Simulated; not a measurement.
The numbers below are computed, except where a source is named.
All-electron atom: Zn in [Ar] 3d10 4s2. Level of theory: scalar-relativistic Kohn-Sham, r2SCAN, spin-unpolarised, spherical densities, finite nucleus; meta-GGA in the generalised Kohn-Sham scheme; Fermi nuclear charge, rms radius 3.9283 fm (a radial shooting solver on a logarithmic mesh with Libxc functionals).

X-ray form factor f0, the Fourier transform of the density (f0(0) = 30):

sin(theta)/lambda (1/angstrom)  f0 (electrons)
0.05                                    29.424
0.1                                     27.966
0.15                                    26.122
0.2                                     24.222
0.25                                    22.379
0.3                                     20.616
0.4                                     17.359
0.5                                     14.546
0.6                                     12.252
0.8                                      9.134
1                                        7.428
1.25                                     6.266
1.5                                      5.467
2                                        4.059

Run time: the run behind this took 0.15 s on one thread (processor not recorded).
